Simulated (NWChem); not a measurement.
C4H6O; SMILES CC1=COC1

```xyz
11

C      0.0038    -1.9583     0.0030
C     -0.0436    -0.4805     0.0218
C     -0.9452     0.5019     0.1872
O     -0.1137     1.5895     0.0488
C      0.9600     0.6341    -0.1466
H      0.6742    -2.3593     0.7823
H      0.3673    -2.3469    -0.9637
H     -0.9967    -2.3811     0.1759
H     -2.0143     0.6290     0.3760
H      1.4141     0.7560    -1.1434
H      1.7269     0.7432     0.6375
```
Atoms are numbered in this order, from 1.

Results from NWChem. All runs use the structure optimised with PBE0/def2-SVP. GIAO values for the isolated, static molecule; σ is the absolute isotropic shielding, δ = σ(reference) − σ with the isolated reference molecule computed at the same levels (13C: tetramethylsilane, 1H: tetramethylsilane, 17O: water).

**Question.** What does the run give for PBE/pcSseg-1? Quantities: δ C2 (ppm); δ C3 (ppm); δ O4 (ppm); δ C5 (ppm); δ H6 (rotor mean) (ppm); δ H9 (ppm); δ H10 (ppm).

**Answer.** δ C2 (ppm): 118.2
δ C3 (ppm): 155.5
δ O4 (ppm): 163.7
δ C5 (ppm): 83.9
δ H6 (rotor mean) (ppm): 1.84
δ H9 (ppm): 6.63
δ H10 (ppm): 5.07
